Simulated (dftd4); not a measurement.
propene (C$_{3}$H$_{6}$), singlet, geometry from GFN2-xTB.

Input for dftd4:
```
$ dftd4 mol.xyz --func bp86 --charge 0 --json dftd4.json --noedisp --property

# file mol.xyz
9

C      1.27989193     0.12352179     0.00919112
C      0.00825223     0.47486055     0.00924347
H      1.58086326    -0.91147352    -0.00926160
H      2.07459801     0.84971927     0.02748105
H     -0.26659719     1.52209281     0.02807201
C     -1.13573952    -0.48243353    -0.01537878
H     -0.78376375    -1.51090673    -0.03343425
H     -1.76443256    -0.33959044     0.86334919
H     -1.75509560    -0.30553422    -0.89454124
```

Q: Give the dispersion energy at the level D4 for bp86 run with dftd4.

A: -3.33 kcal/mol

Q: What is the computed partial charges in atom order (D4 for bp86)?

A: C1 -0.22, C2 -0.15, H3 0.11, H4 0.10, H5 0.11, C6 -0.22, H7 0.10, H8 0.09, H9 0.09
